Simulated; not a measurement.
Species: Cm37+. Configuration: [Kr] 4d10 4f13.

Calculated with a radial shooting solver on a logarithmic mesh with Libxc functionals: Dirac Kohn-Sham, BLYP, spin-unpolarised, spherical densities, finite nucleus; open shells fill j = l - 1/2 first; Fermi nuclear charge, rms radius 5.8153 fm.

Energy parts (Ry):
total: -61282.4984
kinetic: 77021.8266
electron-nucleus: -154275.7807
Hartree: 16912.0711
exchange-correlation: -940.6155

Orbitals (lengths in bohr, moments of r in powers of bohr; r(90%) holds 90 % of the orbital's charge):
orbital  occ.  eigenvalue (Ry)  r(90%)  small-component weight
1s1/2       2        -9529.125  0.0238                1.41e-01
2s1/2       2        -1883.797  0.0840                3.35e-02
2p1/2       2        -1825.041  0.0724                3.37e-02
2p3/2       4        -1476.244  0.0867                2.80e-02
3s1/2       2        -548.3924   0.204                1.16e-02
3p1/2       2        -521.1422   0.195                1.16e-02
3p3/2       4        -439.4872   0.222                9.91e-03
3d3/2       4        -396.2441   0.198                9.80e-03
3d5/2       6        -380.0324   0.205                9.39e-03
4s1/2       2        -205.7451   0.421                4.41e-03
4p1/2       2        -193.1650   0.421                4.32e-03
4p3/2       4        -170.5701   0.469                3.70e-03
4d3/2       4        -150.5413   0.469                3.51e-03
4d5/2       6        -146.3323   0.482                3.36e-03
4f5/2       6        -120.2010   0.467                3.05e-03
4f7/2       7        -119.0097   0.473                2.99e-03

The highest occupied level is 4f7/2 at -1619.2 eV. For comparison, the ionisation energy in NIST's Atomic Spectra Database is 1560 eV (theoretical). In exact Kohn-Sham theory the highest level is minus the ionisation energy, but local and semilocal functionals leave it too shallow, through self-interaction and a potential that decays too fast; potentials with the right tail come closer. Summed over all electrons, <r^2> = 3.923 bohr^2, which gives a Langevin (diamagnetic) susceptibility term of -3.11 x 10^-6 cm^3/mol. The density falls to 0.001 e/bohr^3 at r = 1.02 bohr. The electron density at the nucleus is 8.651e+06 e/bohr^3.

Beside tabulated values, note that spin-unpolarised runs miss the spin-polarisation part of the exchange energy of open shells.

The calculation behind this took 0.16 s of wall time on one thread (processor not recorded).
